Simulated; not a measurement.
The numbers below are computed, except where a source is named.
All-electron atom: the magnesium ion Mg2+ in 1s1 2s2 2p6 3s1 (not the ground configuration).

Code: a radial shooting solver on a logarithmic mesh with Libxc functionals. Model: non-relativistic Kohn-Sham, RPBE, spin-polarised, spherical densities, point nucleus; open shells are filled with parallel spins first.

Energy parts (hartree):
| part | energy |
|---|---|
| total | -151.35119 |
| kinetic | 151.03842 |
| electron-nucleus | -362.27206 |
| Hartree | 73.33887 |
| exchange-correlation | -13.45642 |

Orbitals (lengths in bohr, moments of r in powers of bohr; r(90%) holds 90 % of the orbital's charge):
| orbital | occ. | eigenvalue (hartree) | r(90%) |
|---|---|---|---|
| 1s up | 1 | -52.00979 | 0.226 |
| 1s down | 0 | -49.78086 | 0.231 |
| 2s up | 1 | -4.52761 | 1.02 |
| 2s down | 1 | -4.42527 | 1.03 |
| 2p up | 3 | -3.37456 | 1.01 |
| 2p down | 3 | -3.30549 | 1.02 |
| 3s up | 1 | -0.87952 | 3.34 |
| 3p up | 0 | -0.66154 | 3.83 |

The highest occupied level is 3s up at -23.933 eV. The configuration is held as typed, so some empty levels lie below it. The spin density at the nucleus is 546.4 e/bohr^3 (1s 542.7, 2s 0.0, 3s 3.6), a Fermi contact field of 2.86e+04 T. Virial ratio -V/T = 2.00207. The electron density at the nucleus is 623.7 e/bohr^3. The density falls to 0.001 e/bohr^3 at r = 3.40 bohr.

Cost: the calculation behind this took 0.09 s of wall time on one thread (processor not recorded).
